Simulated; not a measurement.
`FB(F)I` + `C=N` → `C=NB(F)F` + HI at 700 K and 1 bar (ligand exchange at a B–I bond).

Gas-phase electronic energies from the program, PBE0-D4/def2-TZVP geometries. CCSD(T)/CBS is the MP2 limit (def2-TZVPP, def2-QZVPP) plus CCSD(T) − MP2 in def2-TZVPP, frozen cores. This one scheme is used for every species. Elements past krypton have def2 core potentials. For I outer-core shells are correlated without core-valence functions, which leaves a few kJ/mol of doubt a bond. One conformer a species, not always the lowest.

```tsv
species	CCSD(T)/CBS energy (Eh)	H − E (kJ/mol)	S (J/(mol·K))
`FB(F)I`	-521.96394	66.3	352.6
`C=N`	-94.52360	135.6	268.6
`C=NB(F)F`	-318.45710	161.8	384.8
HI	-298.03592	34.6	231.7
```

H − E and S are ideal-gas, rigid-rotor, harmonic terms from PBE0-D4/def2-TZVP, for one conformer and one mirror image of each species. 1 Eh = 2625.50 kJ/mol, R = 8.31446 J/(mol·K).

Q: By hand: ΔE, ΔH, ΔS and ΔG.

A: ΔE = (-318.45710) + (-298.03592) − (-521.96394) − (-94.52360) = -0.00548 Eh = -14.4 kJ/mol. Δ(H − E) = 161.8 + 34.6 − 66.3 − 135.6 = -5.5, so ΔH = -19.9 kJ/mol. ΔS = 384.8 + 231.7 − 352.6 − 268.6 = -4.7 J/(mol·K). ΔG = -19.9 − 700 × (-4.7)/1000 = -16.6 kJ/mol.

Q: By hand: the equilibrium constant, and the temperature at which ΔG would vanish if ΔH and ΔS stayed fixed.

A: log₁₀ K = −ΔG/(RT ln 10) = 1.2. ΔG = 0 at ΔH/ΔS = 4234 K, far beyond where these terms or the molecules hold.

The number of gas molecules stays the same, so ΔS is small and ΔH decides. A doubt of 5 kJ/mol in ΔE shifts log₁₀ K by 0.4 here. Other conformers and mirror images would add mixing entropy, several J/(mol·K) or more a flexible species. These are equilibria of isolated gas molecules and say nothing of rates. Largest T1 diagnostic: 0.013 (customary marks: 0.02 for closed shells, 0.045 for open ones).

Wall times of runs on species here (2 to 7 atoms): PBE0-D4/def2-TZVPP single point (4 runs), 0.35 to 7.5 s each on 2 threads; PBE0-D4/def2-TZVP relaxation (4 runs), 2 s to 1.8 min each on 2 threads; CCSD(T)/def2-QZVPP single point (3 runs), 2.6 to 35 s each on 2 threads, plus one NVIDIA H100 GPU for one of the runs; PBE0-D4/def2-TZVP vibrational analysis (4 runs), 3.6 s to 2.7 min each on 2 threads. The processor was Arm Neoverse V2 (where recorded). Some hosts and some GPUs were shared, and the program was a development build.
